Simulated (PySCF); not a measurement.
**RuCp(CO)2(SMe): computed shieldings and shifts**

RuCp(CO)2(SMe), C8H8O2RuS, point group C1.

Bonds: Ru1-C2, Ru1-C3, Ru1-C4, Ru1-C5, Ru1-C6, Ru1-C12, Ru1-C14, Ru1-S16, C2-C3, C2-C6, C3-C4, C4-C5, C5-C6, C12-O13, C14-O15, S16-C17. C2 carries H7; C3 carries H8; C4 carries H9; C5 carries H10; C6 carries H11; C17 carries H18, H19, H20.

GIAO calculations in PySCF on the PBE0-D3(BJ)/def2-SVP structure: isolated species, scalar relativity only through the core potential, equivalent atoms averaged; basis pcSseg-1 (def2-TZVP on Ru).

(1) Give the isotropic shieldings (ppm) with B3LYP, PBE0.

(2) And the chemical shifts, against references computed in the same way?

(3) Which part of the shielding of S16 depends on the functional?

Results:

(1) 
```csv
atoms,environment,B3LYP,PBE0
S16,"sulfur bonded to C, Ru",781,827
O13/O15,oxygen bonded to C,-77.6,-76.0
C12/C14,"carbon bonded to O, Ru",-45.3,-39.9
C2/C3/C4/C5/C6,"carbon bonded to 2 C, Ru, H",85.3,91.4
C17,"carbon bonded to S, 3 H",153.9,160.3
H7/H8/H9/H10/H11,"hydrogen on a carbon bonded to 2 C, Ru",26.33,26.15
H18/H19/H20,hydrogen on a carbon bonded to S,29.67,29.60
HOMO–LUMO gap (eV),–,3.95,4.38
```

(2) 
```tsv
atoms	nucleus, reference	B3LYP	PBE0
S16	33S, CS2	-296	-332
O13/O15	17O, H2O	411.6	410.5
C12/C14	13C, TMS	224.5	224.3
C2/C3/C4/C5/C6	13C, TMS	93.9	93.0
C17	13C, TMS	25.3	24.1
H7/H8/H9/H10/H11	1H, TMS	5.05	5.12
H18/H19/H20	1H, TMS	1.72	1.67
```

(3) Diamagnetic: B3LYP 1056, PBE0 1056 ppm; paramagnetic: B3LYP -275, PBE0 -228 ppm. The diamagnetic part, set mainly by inner electrons, hardly moves; the paramagnetic part goes with low-lying magnetically allowed excitations and carries the spread.

Ru is described by an effective core potential, so it has no shielding of its own here; spin–orbit effects on the atoms bonded to it, which can be large, are absent, and the values of these neighbours are rough. The averaged C atoms aren't alike in the static structure (σ from 61 to 95 ppm); the average presumes fast exchange among these sites. Unscaled 17O shifts of doubly bonded oxygen tend to come out too high, by tens of ppm or more. Experimental scales use liquid or dissolved standards, which lie at an offset from isolated H2O (liquid H2O: subtract about 36 ppm).

Wall time of the runs with 20 atoms in the input: B3LYP/pcSseg-1 Ru:def2-TZVP NMR shielding, 36 s; PBE0/pcSseg-1 Ru:def2-TZVP NMR shielding, 48 s. They ran on 2 threads of Intel Xeon 6975P-C. This isn't a like-for-like benchmark. The hosts were shared with other jobs, which can slow a run.
